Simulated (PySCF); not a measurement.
Choosing a molecule for a target property.

All species are isolated and taken at one optimised geometry (atoms past krypton carry core potentials, spin–orbit coupling is left out); the electronic structure was computed with PySCF and density fitting.

Dipoles, sizes and rotational constants follow the conformer. The torsions of the flexible species, by atom-mapped SMILES:
- `[CH:1]#[C:2][SiH2:3][NH:4][SiH2:5][NH2:6]`: C2–Si3–N4–Si5 70°, Si3–N4–Si5–N6 -18°, H–N6–Si5–N4 -61°, H–N6–Si5–N4 137°
- `[CH2:1]=[CH:2][N:3]1[SiH2:4][NH:5][SiH2:6]1`: C1–C2–N3–Si4 180°

The conformers of `C=CC1=C(C)[PH2+]CC1` aren't listed.

Problem. Wanted: HOMO energy above -8.8 eV (CAM-B3LYP/def2-SVPD) and lowest triplet excitation (Tamm–Dancoff) above 4.4 eV (TDA CAM-B3LYP/def2-SVPD), at PBE0-D3(BJ)/def2-SVP geometries. Which candidate meets both?
A. `N1(C=C)[SiH2]N[SiH2]1`
B. `C#C[SiH2]N[SiH2]N`
C. `C[S](C)->[Zr]([F])([F])([F])([F])<-[S](C)C`
D. `C=CC1=C(C)[PH2+]CC1`

Solution. B. Computed values:
| species | HOMO energy | lowest triplet excitation (Tamm–Dancoff) |
| --- | --- | --- |
| C=CC1=C(C)[PH2+]CC1 | -12.29 eV | 2.99 eV |
| C[S](C)->[Zr]([F])([F])([F])([F])<-[S](C)C | -8.94 eV | 5.77 eV |
| C#C[SiH2]N[SiH2]N | -8.72 eV | 4.92 eV |
| N1(C=C)[SiH2]N[SiH2]1 | -7.36 eV | 3.97 eV |

Time and hardware: 4 timed runs behind this (TDDFT CAM-B3LYP/def2-SVPD; inputs of 14 to 23 atoms) took 65 s to 2.9 min of wall time each, on 1 to 2 threads of various Arm Neoverse and Intel Xeon processors. The hosts were shared, so the times are rough.
